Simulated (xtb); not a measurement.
IPb, charge -1, singlet, at a GFN2-xTB geometry of the parent state (such geometries of metal compounds can be far from the true shape) (a state made from the parent by changing its charge); xtb with GFN2-xTB.

xtb was given this input:
```
$ xtb mol.xyz --gfn 2 --chrg -1 --uhf 0 --json

# file mol.xyz
2

Pb    -0.00000000    -0.00000000    -1.09402383
I      0.00000000     0.00000000     1.69264065
```

It wrote (shortened):

```
   ID    Z sym.   atoms
    1   82 Pb     1
    2   53 I      2

           -------------------------------------------------
          |                Calculation Setup                |
           -------------------------------------------------

           -------------------------------------------------
          |                 G F N 2 - x T B                 |
           -------------------------------------------------

          ...................................................
          :                      SETUP                      :
          :.................................................:
          :  # basis functions                  14          :
          :  # atomic orbitals                  13          :
          :  # shells                            5          :
          :  # electrons                        12          :
          :  max. iterations                   250          :
          :  Hamiltonian                  GFN2-xTB          :
          :  restarted?                      false          :
          :  GBSA solvation                  false          :
          :  PC potential                    false          :
          :  electronic temp.          300.0000000     K    :
          :  accuracy                    1.0000000          :
          :  -> integral cutoff          0.2500000E+02      :
          :  -> integral neglect         0.1000000E-07      :
          :  -> SCF convergence          0.1000000E-05 Eh   :
          :  -> wf. convergence          0.1000000E-03 e    :
          :  Broyden damping             0.4000000          :
          :  net charge                         -1          :
          :  unpaired electrons                  0          :
          ...................................................

 iter      E             dE          RMSdq      gap      omega  full diag
   1     -5.4589981 -0.545900E+01  0.407E+01    0.00       0.0  T
   2     -6.2472640 -0.788266E+00  0.286E+01    0.00       1.0  T
   3     -6.2881030 -0.408390E-01  0.162E+01    0.00       1.0  T
   4     -6.2913090 -0.320598E-02  0.527E+00    0.00       1.0  T
   5     -6.2931278 -0.181882E-02  0.281E+00    0.00       1.0  T
   6     -6.2932689 -0.141058E-03  0.133E+00    0.00       1.0  T
   7     -6.2932906 -0.217061E-04  0.312E-01    0.00       1.0  T
   8     -6.2932911 -0.485169E-06  0.122E-01    0.00       1.0  T
   9     -6.2932912 -0.113403E-06  0.126E-02    0.00       5.6  T
  10     -6.2932912 -0.221363E-09  0.545E-03    0.00      13.0  T
  11     -6.2932912 -0.105862E-09  0.352E-04    0.00     201.2  T
  12     -6.2932912 -0.399947E-11  0.136E-04    0.00     520.2  T

   *** convergence criteria satisfied after 12 iterations ***

         :::::::::::::::::::::::::::::::::::::::::::::::::::::
         ::                     SUMMARY                     ::
         :::::::::::::::::::::::::::::::::::::::::::::::::::::
         :: total energy              -6.291111037326 Eh    ::
         :: gradient norm              0.055673677646 Eh/a0 ::
         :: HOMO-LUMO gap              0.000000000000 eV    ::
         ::.................................................::
         :: SCC energy                -6.293291179706 Eh    ::
         :: -> isotropic ES            0.125273319087 Eh    ::
         :: -> anisotropic ES         -0.005934162793 Eh    ::
         :: -> anisotropic XC         -0.007747072078 Eh    ::
         :: -> dispersion             -0.001209674032 Eh    ::
         :: repulsion energy           0.002180142380 Eh    ::
         :: add. restraining           0.000000000000 Eh    ::
         :: total charge              -1.000000000000 e     ::
         :::::::::::::::::::::::::::::::::::::::::::::::::::::

           -------------------------------------------------
          |                Property Printout                |
           -------------------------------------------------

    * Orbital Energies and Occupations

         #    Occupation            Energy/Eh            Energy/eV
      -------------------------------------------------------------
         1        2.0000           -0.6976600             -18.9843
         2        2.0000           -0.4809055             -13.0861
         3        2.0000           -0.1969578              -5.3595
         4        2.0000           -0.1847541              -5.0274
         5        2.0000           -0.1847541              -5.0274
         6        1.0000           -0.0147950              -0.4026 (HOMO)
         7        1.0000           -0.0147950              -0.4026 (LUMO)
         8                          0.1458722               3.9694
         9                          0.3138293               8.5397
        10                          0.3138293               8.5397
        11                          0.3365073               9.1568
        12                          0.3365073               9.1568
        13                          0.5469656              14.8837
      -------------------------------------------------------------
                  HL-Gap            0.0000000 Eh            0.0000 eV
             Fermi-level           -0.0147950 Eh           -0.4026 eV

     #   Z          covCN         q      C6AA      α(0)
     1  82 Pb       0.918    -0.391   566.797    52.676
     2  53 I        0.918    -0.609   419.893    35.374

 Mol. C6AA /au·bohr⁶  :       1943.937843
 Mol. C8AA /au·bohr⁸  :     243731.927002
 Mol. α(0) /au        :         88.049995

Wiberg/Mayer (AO) data.
largest (>0.10) Wiberg bond orders for each atom

 ---------------------------------------------------------------------------
     #   Z sym  total        # sym  WBO       # sym  WBO       # sym  WBO
 ---------------------------------------------------------------------------
     1  82 Pb   0.511 --     2 I    0.511
     2  53 I    0.511 --     1 Pb   0.511
 ---------------------------------------------------------------------------

Topologies differ in total number of bonds
Writing topology from bond orders to xtbtopo.mol

molecular dipole:
                 x           y           z       tot (Debye)
 q only:        0.000       0.000      -1.140
   full:        0.000      -0.000      -2.505       6.367
molecular quadrupole (traceless):
                xx          xy          yy          xz          yz          zz
 q only:        3.951       0.000       3.951       0.000       0.000      -7.903
  q+dip:        7.613       0.000       7.613       0.000      -0.000     -15.226
   full:        5.139      -0.000       5.139       0.000      -0.000     -10.277

           -------------------------------------------------
          | TOTAL ENERGY               -6.291111037326 Eh   |
          | GRADIENT NORM               0.055673677646 Eh/α |
          | HOMO-LUMO GAP               0.000000000000 eV   |
           -------------------------------------------------

normal termination of xtb
```
